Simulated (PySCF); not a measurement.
**ThH₂, singlet: computed properties**

Method: B3LYP in PySCF with Th Stuttgart RSC 1997 with ECP60, H def2-TZVP; scalar-relativistic core potentials, no spin–orbit coupling; density-fitted integrals.

The structure is a higher-order saddle point with 2 imaginary modes (one degenerate set).

```xyz
3
charge 0 multiplicity 1, angstrom
Th    0.0000    0.0000    0.0000
H     0.0000    0.0000    2.0836
H     0.0000    0.0000   -2.0836
```

* Point group: D∞h
* Bond lengths: Th–H 2.084 Å (×2)
* Bond angles: H–Th–H 180.0°
* Principal polarisabilities: 92.0, 126.7, 126.7 bohr³
* Rotational constants: 1.926 cm⁻¹
* Principal quadrupole moments (Buckingham, traceless) about the centre of mass: -11.47, 5.73, 5.73 D Å
* Lowest empty level: -2.66 eV
* Dipole moment: 0.00 D
* Zero-point energy (real modes): 17.1 kJ/mol
* Highest occupied level: -4.78 eV

Harmonic modes (masses in u: Th 232.038, H 1.008):
| symmetry | ω (cm⁻¹) | IR (km/mol, summed over degenerate members) | μ (u) | type |
| --- | --- | --- | --- | --- |
| πu | 554i | – | 1.02 | bend |
| σu+ | 1367 | 863 | 1.02 | stretch |
| σg+ | 1489 | 0.0 | 1.01 | stretch |

In D∞h the vibrations span πu + σu+ + σg+. The σg+ mode carries no infrared intensity, as symmetry demands. With a centre of inversion only u modes can be infrared active and only g modes Raman active.

Charges (e):
```json
{"atom": "Th1", "Mulliken": "0.39", "Löwdin": "0.36", "polar tensor": "0.81", "Mayer order to Th1": "–"}
{"atom": "H2,3", "Mulliken": "-0.19", "Löwdin": "-0.18", "polar tensor": "-0.40", "Mayer order to Th1": "0.97"}
```

Mulliken populations on Th1 (electrons outside its core potential): s 5.62, p 12.29, d 11.24, f 0.48.

Outer orbital energies (eV). occupied: -24.66, -24.66, -24.43, -8.59, -6.42, -4.78; empty: -2.66, -2.66, -2.27, -2.27.

This need not be the most stable arrangement of these atoms. At this level a broken-symmetry Ms = 0 minimum of C2v symmetry lies 48 kJ/mol below this structure. At the minimum of this search the closed-shell solution is unstable towards spin polarisation, so a lower open-shell solution exists. With an element this heavy the missing spin–orbit coupling can shift these numbers.

The final relaxation and frequency run took 21 s on 2 threads of a shared Arm Neoverse V2 host, with 99 basis functions and 6 gradients; the process peaked at 1.3 GiB. Launch command: `OMP_NUM_THREADS=2 python axn.py task.json out`.
